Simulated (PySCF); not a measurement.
Isomers of C7H15OPSi, from PBE0-D3(BJ)/def2-SVP geometry optimisation, gas phase in PySCF 2.14.0. One conformer each, no zero-point energy, no frequencies.

Task: Which is lowest in electronic energy at this level?
A. `[CH3:1][CH2:2][P:3]1[CH2:4][CH2:5][C:6]([O:7][CH3:8])=[C:9]1[SiH3:10]` with C1–C2–P3–C4 -81°, C5–C6–O7–C8 11°, C2–P3–C4–C5 -81°, P3–C4–C5–C6 -22°, C4–C5–C6–O7 -168°, C2–P3–C9–C6 90°: A = 1274, B = 705.0, C = 522.9 MHz, dipole 4.20 D
B. `[CH3:1][CH:2]([CH3:3])[P@@:4]1(=[O:5])[CH2:6][CH:7]=[C:8]([SiH3:9])[CH2:10]1` with C1–C2–P4–O5 177°, C2–P4–C6–C7 95°, P4–C6–C7–C8 10°, C7–C8–C10–P4 -12°, C2–P4–C10–C8 -94°: A = 1545, B = 639.2, C = 575.9 MHz, dipole 3.51 D
C. `[CH2:1]=[CH:2][CH2:3][P:4]([CH2:5][SiH3:6])[CH2:7][C:8]([CH3:9])=[O:10]` with C1–C2–C3–P4 -95°, C2–C3–P4–C5 -41°, C3–P4–C5–Si6 -177°, C3–P4–C7–C8 74°, P4–C7–C8–C9 89°: A = 1082, B = 687.0, C = 483.2 MHz, dipole 1.95 D
D. `[CH3:1][C:2](=[O:3])[CH2:4][P:5]([CH2:6][SiH3:7])[CH:8]1[CH2:9][CH2:10]1` with C1–C2–C4–P5 -75°, C2–C4–P5–C6 -166°, C4–P5–C6–Si7 -73°, C4–P5–C8–C9 167°: A = 1133, B = 668.1, C = 473.8 MHz, dipole 1.60 D
E. `[CH3:1][O:2][C:3]1=[C:4]([SiH3:5])[P:6]1[C:7]([CH3:8])([CH3:9])[CH3:10]` with C1–O2–C3–C4 0°: A = 1233, B = 706.9, C = 547.4 MHz, dipole 2.18 D

Result: B. That is `CC(C)[P@@]1(=O)CC=C([SiH3])C1`, 22.0 kcal/mol below the next.

| SMILES | mapped SMILES | E (Eh) | relative (kcal/mol) | relative (kJ/mol) | dipole (D) |
| --- | --- | --- | --- | --- | --- |
| CC(C)[P@@]1(=O)CC=C([SiH3])C1 | [CH3:1][CH:2]([CH3:3])[P@@:4]1(=[O:5])[CH2:6][CH:7]=[C:8]([SiH3:9])[CH2:10]1 | -980.76358 | 0.0 | 0.0 | 3.51 |
| CCP1CCC(OC)=C1[SiH3] | [CH3:1][CH2:2][P:3]1[CH2:4][CH2:5][C:6]([O:7][CH3:8])=[C:9]1[SiH3:10] | -980.72851 | 22.0 | 92.1 | 4.20 |
| C=CCP(C[SiH3])CC(C)=O | [CH2:1]=[CH:2][CH2:3][P:4]([CH2:5][SiH3:6])[CH2:7][C:8]([CH3:9])=[O:10] | -980.72671 | 23.1 | 96.8 | 1.95 |
| CC(=O)CP(C[SiH3])C1CC1 | [CH3:1][C:2](=[O:3])[CH2:4][P:5]([CH2:6][SiH3:7])[CH:8]1[CH2:9][CH2:10]1 | -980.72336 | 25.2 | 105.6 | 1.60 |
| COC1=C([SiH3])P1C(C)(C)C | [CH3:1][O:2][C:3]1=[C:4]([SiH3:5])[P:6]1[C:7]([CH3:8])([CH3:9])[CH3:10] | -980.67992 | 52.5 | 219.6 | 2.18 |

As drawn, the lowest has a P=O bond, which the highest lacks; the highest has a three-membered ring, which the lowest lacks.

Run times: 5 timed runs behind this (PBE0-D3(BJ)/def2-SVP geometry optimisation; inputs of 25 atoms) took 5 to 11 min of wall time each (median 5.5 min), on one thread of various Arm Neoverse and Intel Xeon processors. The hosts were shared, so the times are rough.
